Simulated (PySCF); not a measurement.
**Isomers of C8H16: computed energies against enthalpies of formation**

**What was measured.**

CRC Handbook of Chemistry and Physics lists, for the gas at 298.15 K: enthalpy of formation of `C[C@@H]1CCC[C@H](C)C1` (cis-1,3-dimethylcyclohexane) -184.6 kJ/mol; enthalpy of formation of `C[C@H]1CC[C@H](C)CC1` (trans-1,4-dimethylcyclohexane) -184.5 kJ/mol; enthalpy of formation of `CC1(C)CCCCC1` (1,1-dimethylcyclohexane) -180.9 kJ/mol; enthalpy of formation of `C[C@@H]1CCCC[C@H]1C` (trans-1,2-dimethylcyclohexane) -179.9 kJ/mol; enthalpy of formation of `C[C@@H]1CCC[C@@H](C)C1` -176.5 kJ/mol; enthalpy of formation of `CCC1CCCCC1` -171.5 kJ/mol; enthalpy of formation of `C1CCCCCCC1` (cyclooctane) -124.4 kJ/mol.

How close the calculation comes is told at the end.

Differences of these values give the isomerisation enthalpies. Geometries: GFN2-xTB; runs in PySCF, gas phase, with a dispersion term only where the level names one. Total electronic energies (Eh):

```csv
SMILES,PBE0/pcSseg-1
C[C@@H]1CCC[C@H](C)C1,-314.07736
C[C@H]1CC[C@H](C)CC1,-314.07745
CC1(C)CCCCC1,-314.07527
C[C@@H]1CCCC[C@H]1C,-314.07539
C[C@@H]1CCC[C@@H](C)C1,-314.07465
CCC1CCCCC1,-314.07389
C1CCCCCCC1,-314.05707
```

Zero-point and thermal terms are left out, so the computed numbers are electronic energies.

## Comparison

Relative to `C[C@@H]1CCC[C@H](C)C1`, the lowest by measurement, in kJ/mol (measured: enthalpies at 298.15 K; computed: electronic energies):

| SMILES | measured | PBE0/pcSseg-1 |
| --- | --- | --- |
| C[C@@H]1CCC[C@H](C)C1 | 0.0 | 0.0 |
| C[C@H]1CC[C@H](C)CC1 | 0.1 | -0.2 |
| CC1(C)CCCCC1 | 3.7 | 5.5 |
| C[C@@H]1CCCC[C@H]1C | 4.7 | 5.2 |
| C[C@@H]1CCC[C@@H](C)C1 | 8.1 | 7.1 |
| CCC1CCCCC1 | 13.1 | 9.1 |
| C1CCCCCCC1 | 60.2 | 53.3 |

Measured values: -184.6 kJ/mol (298.15 K; CRC Handbook of Chemistry and Physics) for the first row; the others come from the same table. Mean unsigned miss over the other isomers: PBE0/pcSseg-1 2.4 kJ/mol. The two lowest measured values lie only 0.1 kJ/mol apart, so their order may not be settled by the table. One conformer stands for `C[C@@H]1CCC[C@H](C)C1`, `C[C@H]1CC[C@H](C)CC1`, `C[C@@H]1CCCC[C@H]1C`, `C[C@@H]1CCC[C@@H](C)C1`, `CCC1CCCCC1` and `C1CCCCCCC1`, not necessarily the lowest, while the measurement averages over conformers. Where a level misses, the cause wasn't examined.

Timing: 7 timed runs behind this (PBE0/pcSseg-1 NMR shielding; inputs of 24 atoms) needed 31 to 76 s of wall time each (median 40 s), on one thread (processor not recorded).
